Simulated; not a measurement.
Reactions of `CC1=[C]([AlH2])N1`.

Calculated with an electronic-structure code (gas phase, PBE0-D4/def2-TZVP geometries, no zero-point term in ΔE). CBS: MP2 limit from def2 TZ/QZ plus the TZ coupled-cluster correction, frozen cores. This one scheme is used for every species. For Se outer-core shells are correlated without core-valence functions, which leaves a few kJ/mol of doubt a bond. Scalar relativity is left out up to krypton. Each species was taken in one conformer, which may not be the lowest. Close contacts that the SMILES don't draw, and that count in the energies: Al···F 2.01 Å in `FC[SiH2][NH][AlH2]`.

```csv
reaction,MP2/CBS(def2) (kJ/mol),CCSD(T)/CBS(def2) (kJ/mol)
`CC1=[C]([AlH2])N1` + `C[SeH]` → `C[Se][AlH2]` + `CC1=CN1`,-65,-64
`CC1=[C]([AlH2])N1` + `N[SiH2]CF` → `FC[SiH2][NH][AlH2]` + `CC1=CN1`,-71,-73
`CC1=[C]([AlH2])N1` + CH₃OH → `C[O][AlH2]` + `CC1=CN1`,-77,-77
`CC1=[C]([AlH2])N1` + `[SiH3]N[SiH3]` → `[AlH2][N]([SiH3])[SiH3]` + `CC1=CN1`,-48,-48
`CC1=[C]([AlH2])N1` + `O[SiH2][SiH3]` → `[AlH2][SiH2][SiH3]` + `CC1=C(O)N1`,205,192
`CC1=[C]([AlH2])N1` + `CC[SiH2]F` → `CC[SiH](F)[AlH2]` + `CC1=CN1`,87,76
`CC1=[C]([AlH2])N1` + `C[Si](O)(F)Cl` → `C[Si](F)(Cl)[O][AlH2]` + `CC1=CN1`,-105,-106
```

Largest T1 diagnostic: 0.013, for `[AlH2][SiH2][SiH3]`.

Wall-clock times of runs on species here: PBE0-D4/def2-TZVP vibrational analysis (13 runs), 27 s to 4.6 min each. They ran on 2 to 4 threads of various AMD EPYC, Arm Neoverse and Intel Xeon processors (where recorded), plus one NVIDIA H100 GPU for one of the runs. Some shared hosts and GPUs; development build.
